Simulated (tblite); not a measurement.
Species: C4H14B2GeS.
Atom-mapped SMILES: `[BH2:1][CH2:2][GeH2:3][S:4][CH2:5][B:6]([CH3:7])[CH3:8]` (hydrogens: H9, H10 on B1; H11, H12 on C2; H13, H14 on Ge3; H15, H16 on C5; H17, H18, H19 on C7; H20, H21, H22 on C8)

Computed with GFN2-xTB (tblite), gas phase: L-BFGS steps from a force-field or distance-geometry start until the largest atomic force falls under 0.01 eV/Å.

Step 20: E = -634.6661 eV
```
atom  x, y, z in Å  |  force x, y, z in eV/Å
B1      4.0295    0.7606    0.2890   -0.070   0.026  -0.050
C2      3.0903   -0.0933    1.1687   -0.030  -0.085  -0.005
Ge3     2.1468   -1.4600   -0.0027    0.096   0.073   0.116
S4     -0.0576   -1.4775    0.1497   -0.013   0.146  -0.028
C5     -0.6816    0.2293   -0.2706    0.067  -0.094   0.015
B6     -2.2680    0.3162   -0.2292    0.063   0.009  -0.071
C7     -3.0037    1.7086   -0.1355    0.025  -0.021   0.032
C8     -3.0914   -1.0123   -0.3354   -0.003   0.001   0.028
H9      3.7052    1.8398   -0.0160    0.034   0.090  -0.101
H10     5.0355    0.3116   -0.1037    0.011   0.015   0.023
H11     2.3345    0.4729    1.7129   -0.052  -0.045  -0.038
H12     3.6338   -0.7055    1.8862   -0.037  -0.095   0.019
H13     2.6740   -1.4733   -1.4404   -0.116   0.089   0.069
H14     2.4427   -2.8494    0.5203    0.078  -0.050  -0.014
H15    -0.1986    0.9266    0.4161    0.018  -0.020  -0.088
H16    -0.3321    0.4425   -1.2847    0.005   0.044   0.099
H17    -3.9210    1.6242    0.4437   -0.002   0.044  -0.004
H18    -3.3106    2.0337   -1.1322    0.065  -0.032   0.065
H19    -2.4093    2.5098    0.2967    0.030   0.008  -0.059
H20    -4.1164   -0.9257    0.0123   -0.046  -0.044  -0.069
H21    -3.1156   -1.3552   -1.3710   -0.026   0.022   0.055
H22    -2.5969   -1.8042    0.2226   -0.097  -0.080   0.005
```

Step 21: E = -634.6718 eV
```
atom  x, y, z in Å  |  force x, y, z in eV/Å
B1      4.0294    0.7636    0.2875   -0.106  -0.023  -0.022
C2      3.0916   -0.0909    1.1705   -0.012  -0.062   0.030
Ge3     2.1487   -1.4543    0.0028   -0.011   0.008   0.070
S4     -0.0638   -1.4822    0.1552    0.079   0.125  -0.024
C5     -0.6871    0.2222   -0.2700    0.152  -0.078   0.020
B6     -2.2712    0.3139   -0.2380    0.103  -0.036  -0.057
C7     -2.9949    1.7078   -0.1383   -0.006   0.020   0.036
C8     -3.0958   -1.0119   -0.3388   -0.044  -0.050   0.031
H9      3.6950    1.8370   -0.0263    0.053   0.090  -0.104
H10     5.0365    0.3116   -0.0984    0.016   0.039   0.015
H11     2.3347    0.4755    1.7143   -0.024  -0.056  -0.032
H12     3.6347   -0.7077    1.8860   -0.050  -0.050   0.014
H13     2.6667   -1.4520   -1.4389   -0.118   0.077   0.074
H14     2.4526   -2.8497    0.5137    0.071  -0.008  -0.026
H15    -0.2066    0.9185    0.4196    0.007  -0.012  -0.072
H16    -0.3238    0.4362   -1.2786   -0.014   0.044   0.071
H17    -3.9075    1.6298    0.4461   -0.060   0.029   0.027
H18    -3.3065    2.0421   -1.1286    0.052  -0.029   0.008
H19    -2.3940    2.5020    0.2937    0.073   0.049  -0.037
H20    -4.1203   -0.9238    0.0077   -0.079  -0.024  -0.060
H21    -3.1220   -1.3662   -1.3698   -0.014   0.030   0.025
H22    -2.6064   -1.8022    0.2255   -0.068  -0.081   0.016
```

**Question.** Estimate the geometry and energy of step 22. (The exact step hangs on the optimiser's Hessian estimate; all steps are aligned on step 21, rigid shifts and turns removed.)

**Answer.** E = -634.6778 eV, largest force 0.177 eV/Å
```
atom  x, y, z in Å  |  force x, y, z in eV/Å
B1      4.0266    0.7658    0.2845   -0.108  -0.051   0.008
C2      3.0923   -0.0896    1.1731    0.012  -0.016   0.052
Ge3     2.1503   -1.4478    0.0098   -0.105  -0.072   0.009
S4     -0.0687   -1.4853    0.1609    0.160   0.045  -0.003
C5     -0.6905    0.2125   -0.2689    0.175  -0.021   0.013
B6     -2.2728    0.3105   -0.2486    0.100  -0.072  -0.016
C7     -2.9853    1.7075   -0.1406   -0.018   0.045   0.036
C8     -3.1013   -1.0125   -0.3420   -0.072  -0.084   0.030
H9      3.6850    1.8352   -0.0393    0.065   0.054  -0.096
H10     5.0378    0.3129   -0.0920    0.000   0.065   0.008
H11     2.3347    0.4778    1.7154   -0.004  -0.064  -0.016
H12     3.6349   -0.7108    1.8865   -0.057  -0.002   0.012
H13     2.6566   -1.4271   -1.4360   -0.115   0.063   0.073
H14     2.4648   -2.8497    0.5057    0.060   0.036  -0.038
H15    -0.2155    0.9093    0.4226    0.013   0.014  -0.032
H16    -0.3148    0.4299   -1.2709   -0.016   0.043   0.010
H17    -3.8940    1.6364    0.4494   -0.081   0.016   0.046
H18    -3.3013    2.0512   -1.1247    0.039  -0.027  -0.043
H19    -2.3753    2.4945    0.2896    0.094   0.068  -0.018
H20    -4.1263   -0.9218    0.0013   -0.094   0.000  -0.048
H21    -3.1296   -1.3779   -1.3683    0.001   0.032  -0.007
H22    -2.6178   -1.8014    0.2294   -0.046  -0.072   0.021
```

The energy changes by -0.0059 eV. The first-order estimate −F·Δx gives -0.0080 eV and the mean of the old and new forces, exact on a quadratic surface, -0.0059 eV. The step makes an angle of 73° with the force vector and moves no atom by more than 0.027 Å.

The cost below is that of the whole relaxation. On an Arm Neoverse N1 with one thread, on a shared host, this took 3.6 s of wall time.
